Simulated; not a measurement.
A geometry optimisation was started from the structure below. Al(Me)(OiPr) (intended: SMILES [CH3][Al][O]C(C)C), positions of O6 and C8 exchanged.

```xyz
16

Al     0.5489     0.1332     1.8691
C     -0.1092     1.4384     3.2992
H     -0.5576     0.9160     4.1472
H     -0.8528     2.1442     2.9195
H      0.7294     2.0252     3.6863
O     -0.5335    -1.7554    -1.3100
C     -0.2867    -0.2735    -1.0443
C      0.0953    -0.0908     0.2932
C      0.7923     0.2816    -1.9704
H     -1.2217     0.2842    -1.2042
H      0.3799    -2.3185    -1.1277
H     -0.8501    -1.9098    -2.3389
H     -1.3076    -2.1271    -0.6417
H      0.9524     1.3369    -1.7614
H      1.7272    -0.2523    -1.8047
H      0.4935     0.1679    -3.0110
```
Charge 0, spin multiplicity 2.

What does the optimisation end at, by PBE0/def2-TZVP, unrestricted?

After 126 energy evaluations the energy has fallen by 934.6 kJ/mol and it ends as a complex of C4H8AlO + H2 (closest contact O6···H11 2.6 Å). Against the start: No longer counted as bonds: O6–C7 (1.53 → 4.22 Å), O6–H11 (1.09 → 2.58 Å), O6–H12 (1.09 → 3.33 Å). Newly counted as bonds: Al1–O6 (3.85 → 1.70 Å), H11–H12 (1.77 → 0.75 Å). The end point (C1): very flat minimum (lowest mode 15 cm⁻¹; its symmetry is not resolved).

Final geometry:
```xyz
16

Al    -0.4107    -0.1699     1.1576
C     -0.0868     0.7262     2.8558
H     -1.0057     0.8113     3.4443
H      0.3093     1.7341     2.7111
H      0.6302     0.1719     3.4695
O     -1.0344    -1.7549     1.0933
C      0.1723     1.2134    -1.6605
C     -0.0614     0.6314    -0.5157
C      1.4543     1.1581    -2.4392
H     -0.6297     1.8003    -2.1234
H     -1.6206    -3.4853    -0.7320
H     -1.8089    -4.0398    -1.1980
H     -1.2448    -2.2478     1.8847
H      1.8503     2.1660    -2.5953
H      2.2069     0.5614    -1.9241
H      1.2795     0.7238    -3.4280
```

Another start of this set ends 153.0 kJ/mol lower at this level (the intended structure, SMILES [CH3][Al][O]C(C)C; C1). At the end point <S²> = 0.76. On the way the run lingered on a plateau 351.6 kJ/mol above its end. Which piece holds the spin is not read from the run. Distances between the pieces and their soft modes are only loosely converged. Bonds are judged by distance (1.2 times the sum of covalent radii, 1.32 for bridging hydrogen, 1.5 where pieces are held stiffly; atoms across a flat four-ring of two O, N, S or halogen bridges, and doubly bridged s-block atoms, are not joined).
